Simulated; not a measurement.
Reactions of C$_{3}$H$_{7}$BOSi, SMILES `CC#CB(O)[SiH3]`.

Program: an electronic-structure code. Geometries: PBE0-D4/def2-TZVP. ΔE: electronic, gas phase. CBS: MP2 limit from def2 TZ/QZ plus the TZ coupled-cluster correction, frozen cores. This one scheme is used for every species, atoms too. For atomizations the MP2-based limit and the directly extrapolated one differ by several kJ/mol either way, and by 10 to 25 for some Ge, Se and Sn compounds, so smaller differences from it don't rank the levels. Double bonds are as drawn, so ΔE can hold a change between cis and trans. DFT in def2-TZVPP. B3LYP here is the variant with VWN-RPA as its local correlation; programs differ in this. Open shells (•) are unrestricted, without spin–orbit coupling. Spin–orbit coupling would lower the free atoms: a little for B, C, O, Si. For Ge outer-core shells are correlated without core-valence functions, so the limit isn't a true one: a few kJ/mol of doubt a bond, and 10 to 20 or more in all where bonds break to atoms. Scalar relativity is left out up to krypton. Each species was taken in one conformer, which may not be the lowest.

```json
{"reaction": "`CC#CB(O)[SiH3]` + H₂ → `CC#CBO` + SiH₄", "PBE0-D4 (kcal/mol)": "-7.4", "r2SCAN-D4 (kcal/mol)": "-7.4", "B3LYP-D4 (kcal/mol)": "-8.9", "CCSD(T)/CBS(def2) (kcal/mol)": "-8.8"}
{"reaction": "`CC#CB(O)[SiH3]` → B• + 3 C• + 7 H• + O• + Si•", "PBE0-D4 (kcal/mol)": "1251.0", "r2SCAN-D4 (kcal/mol)": "1252.1", "B3LYP-D4 (kcal/mol)": "1247.7", "CCSD(T)/CBS(def2) (kcal/mol)": "1242.7"}
{"reaction": "`CC#CB(O)[SiH3]` + `N/C=N/[SiH3]` → `[SiH3]/N=C\\N[SiH3]` + `CC#CBO`", "PBE0-D4 (kcal/mol)": "-8.1", "r2SCAN-D4 (kcal/mol)": "-9.1", "B3LYP-D4 (kcal/mol)": "-11.0", "CCSD(T)/CBS(def2) (kcal/mol)": "-11.1"}
{"reaction": "`CC#CB(O)[SiH3]` + H₂O → `OB(O)[SiH3]` + `C#CC`", "PBE0-D4 (kcal/mol)": "-14.5", "r2SCAN-D4 (kcal/mol)": "-15.0", "B3LYP-D4 (kcal/mol)": "-15.6", "CCSD(T)/CBS(def2) (kcal/mol)": "-15.4"}
{"reaction": "`CC#CB(O)[SiH3]` + `[SiH3]S` → `CC#CS[SiH3]` + `OB[SiH3]`", "PBE0-D4 (kcal/mol)": "22.5", "r2SCAN-D4 (kcal/mol)": "23.7", "B3LYP-D4 (kcal/mol)": "22.8", "CCSD(T)/CBS(def2) (kcal/mol)": "23.3"}
{"reaction": "`CC#CB(O)[SiH3]` + `CCNC` → `CCN(C)[SiH3]` + `CC#CBO`", "PBE0-D4 (kcal/mol)": "-11.3", "r2SCAN-D4 (kcal/mol)": "-12.2", "B3LYP-D4 (kcal/mol)": "-13.9", "CCSD(T)/CBS(def2) (kcal/mol)": "-13.9"}
{"reaction": "`CC#CB(O)[SiH3]` + `[OH][Al]([OH])[OH]` → `[OH][Al]([OH])[O][SiH3]` + `CC#CBO`", "PBE0-D4 (kcal/mol)": "-26.0", "r2SCAN-D4 (kcal/mol)": "-28.2", "B3LYP-D4 (kcal/mol)": "-29.5", "CCSD(T)/CBS(def2) (kcal/mol)": "-29.6"}
{"reaction": "`CC#CB(O)[SiH3]` + `OB(Cl)CF` → `FCB(Cl)O[SiH3]` + `CC#CBO`", "PBE0-D4 (kcal/mol)": "-23.7", "r2SCAN-D4 (kcal/mol)": "-25.9", "B3LYP-D4 (kcal/mol)": "-27.6", "CCSD(T)/CBS(def2) (kcal/mol)": "-27.9"}
{"reaction": "`CC#CB(O)[SiH3]` + `[OH][Al]([F])[F]` → `[F][Al]([F])[O][SiH3]` + `CC#CBO`", "PBE0-D4 (kcal/mol)": "-25.7", "r2SCAN-D4 (kcal/mol)": "-27.9", "B3LYP-D4 (kcal/mol)": "-29.3", "CCSD(T)/CBS(def2) (kcal/mol)": "-29.5"}
{"reaction": "`CC#CB(O)[SiH3]` + `[SH][GeH3]` → `CC#C[S][GeH3]` + `OB[SiH3]`", "PBE0-D4 (kcal/mol)": "22.0", "r2SCAN-D4 (kcal/mol)": "23.0", "B3LYP-D4 (kcal/mol)": "22.2", "CCSD(T)/CBS(def2) (kcal/mol)": "22.8"}
```

Largest T1 diagnostic: 0.014, for `OB[SiH3]`.

Wall-clock times of runs on species here (2 to 16 atoms): PBE0-D4/def2-TZVPP single point (22 runs), 0.05 to 6 s each on 2 to 4 threads; r2SCAN-D4/def2-TZVPP single point (22 runs), 0.2 to 8.5 s each on 2 to 4 threads; B3LYP-D4/def2-TZVPP single point (22 runs), 0.1 to 11 s each on 2 to 4 threads; PBE0-D4/def2-TZVP relaxation (22 runs), 0.15 to 94 s each on 2 to 4 threads, plus one NVIDIA H100 GPU for one of the runs; CCSD(T)/def2-TZVPP single point (22 runs), 0.1 s to 20 min each on 2 to 4 threads, plus one NVIDIA H100 GPU for 2 of the runs; PBE0-D4/def2-TZVP vibrational analysis (18 runs), 0.15 s to 5 min each on 2 to 4 threads. They ran on various AMD EPYC, Arm Neoverse and Intel Xeon processors (where recorded). Some hosts and some GPUs were shared, so the times are rough. The program was a development build.
